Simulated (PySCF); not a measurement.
**Successive ionisation energies of californium**

Calculated with PySCF 2.14, two-component X2C-1e (Gaussian nucleus, no Breit or QED terms), each ion in its own even-tempered basis; GMP2 freezes the deep shells of the larger ions and drops the highest virtual spinors; eV.

```
  ion      configuration  GHF (screened spin-orbit)  GMP2 (screened spin-orbit)       NIST         kind
Cf⁵²⁺          [Kr] 4d10                     3184.6                      3185.1   3186 ± 4  theoretical
Cf⁵³⁺           [Kr] 4d9                     3261.0                      3261.5   3261 ± 5  theoretical
Cf⁵⁴⁺           [Kr] 4d8                     3339.0                      3339.3   3340 ± 5  theoretical
Cf⁵⁵⁺           [Kr] 4d7                     3423.8                      3423.6   3424 ± 5  theoretical
Cf⁵⁶⁺           [Kr] 4d6                     3502.8                      3502.4   3503 ± 5  theoretical
Cf⁵⁷⁺           [Kr] 4d5                     3579.9                      3579.7   3581 ± 6  theoretical
Cf⁵⁸⁺           [Kr] 4d4                     3748.2                      3748.7   3747 ± 6  theoretical
Cf⁵⁹⁺           [Kr] 4d3                     3828.1                      3828.5   3828 ± 7  theoretical
Cf⁶⁰⁺           [Kr] 4d2                     3916.2                      3916.1  3915 ± 10  theoretical
Cf⁶¹⁺           [Kr] 4d1                     3996.9                      3996.8  3998 ± 12  theoretical
Cf⁶²⁺               [Kr]                     4320.2                      4321.6  4329 ± 15  theoretical
Cf⁶³⁺  [Ar] 3d10 4s2 4p5                     4397.9                      4399.3  4407 ± 19  theoretical
```
